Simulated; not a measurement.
Ideal-gas functions of B₂FH₃O (`BOBF`) at 298.15 K and 1 bar, from a frequency run at PBE0-D4/def2-TZVP.

Molar mass 59.64 g/mol, point group Cs (symmetry number 1), electronic degeneracy 1, moments of inertia 9.528, 112.693, 122.221 u Å². Harmonic wavenumbers (cm⁻¹, unscaled): 104, 258, 261, 508, 929, 978, 1066, 1096, 1114, 1241, 1362, 1427, 2570, 2655, 2675.

Use S(trans) = R[1.5 ln M + 2.5 ln T − 1.1517]; rotational temperatures θ = 24.2544 K / I; S(rot) = R[ln(√π/σ · √(T³/θAθBθC)) + 1.5]; for each mode x = 1.438777 ν̃/T, S = R[x/(eˣ − 1) − ln(1 − e⁻ˣ)] and H = RT x/(eˣ − 1); 1 cm⁻¹ = 0.0119627 kJ/mol; R = 8.31446 J/(mol·K).

**Question.** By hand: the entropy, in J/(mol·K).

**Answer.** Translation 159.8. Rotation: θ = 2.5456, 0.2152, 0.1984 K, giving 97.5. Vibration, mode by mode: 14.13, 7.01, 6.92, 2.67, 0.52, 0.43, 0.30, 0.27, 0.25, 0.15, 0.09, 0.07, 0.00, 0.00, 0.00, in all 32.8. Electronic 0.0. Sum 290.1 J/(mol·K).

**Question.** By hand: H − E and G − E in kJ/mol, counted from the electronic energy.

**Answer.** Zero-point energy ½ × 18244 × 0.0119627 = 109.1; thermal vibration 5.5; translation, rotation and pV give 4 RT = 9.9. H − E = 124.5 kJ/mol, and G − E = 124.5 − 298.15 × 290.1/1000 = 38.0 kJ/mol.

Vibration gives 11 % of the entropy, 14.1 J/(mol·K) of it from the mode under 150 cm⁻¹: soft modes count most, and the harmonic formula is weakest for them. The sum counts one conformer and one mirror image; others add a mixing term.

Wall times of runs on this molecule (7 atoms): PBE0-D4/def2-TZVP relaxation, 13 s; PBE0-D4/def2-TZVP vibrational analysis, 52 s. They ran on 2 threads of Arm Neoverse V1. The hosts were shared, and the program was a development build.
